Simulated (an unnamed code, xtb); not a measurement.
CH5F3Si2: which of two isomers lies lower

Structure I: `F[Si](F)(F)C[SiH3]`, a singlet. Structure II: `F[SiH2]C[SiH](F)F`, a singlet. Both are isolated molecules in the gas phase, relaxed with r2SCAN-D4/def2-SVP; each stands in its lowest conformer found.

Q: Which of the two would you expect CCSD(T)/def2-SVP + ΔMP2/def2-TZVPP electronic energies to favour?

A: Structure I; the calculation gives E(II) − E(I) = +0.241 eV.

The same difference at several levels:

| level | geometry | E(II) − E(I) (eV) | departure from the last row (eV) | job, with rough time for the two |
| --- | --- | --- | --- | --- |
| r2SCAN-D4/def2-SVP | r2SCAN-D4/def2-SVP | +0.272 | +0.032 | optimisation, 79 s |
| HF/def2-SVP | r2SCAN-D4/def2-SVP | +0.199 | −0.041 | part of the CCSD(T) run |
| MP2/def2-SVP | r2SCAN-D4/def2-SVP | +0.249 | +0.008 | part of the CCSD(T) run |
| CCSD(T)/def2-SVP | r2SCAN-D4/def2-SVP | +0.255 | +0.014 | single point |
| CCSD(T)/def2-SVP + ΔMP2/def2-TZVPP | r2SCAN-D4/def2-SVP | +0.241 |  | single point, 28 s |

As drawn, both hold the same kinds of bond in the same numbers.

The levels shown agree on the order. The largest departure from CCSD(T)/def2-SVP + ΔMP2/def2-TZVPP is that of HF/def2-SVP, 0.041 eV. Levels run at GFN2-xTB geometries aren't shown. The last row adds to CCSD(T) the change of the MP2 difference between the two basis sets, here −0.014 eV.

With harmonic frequencies from r2SCAN-D4/def2-SVP (ideal gas, rigid rotor, one conformer each, 298.15 K, 1 atm): on the last row, ΔE + ΔZPE = +0.261 eV. A mode under 50 cm⁻¹ makes harmonic enthalpies and free energies unreliable, so none is given.

The correlated steps freeze 14 core orbitals. Codes used: unnamed code; the last row on 2 threads of Intel(R) Xeon(R) 6975P-C (Granite Rapids) on a shared host.

Run times: on 2 threads of Intel Xeon 6975P-C (Granite Rapids). The machines were shared, and the unnamed code was a development build.
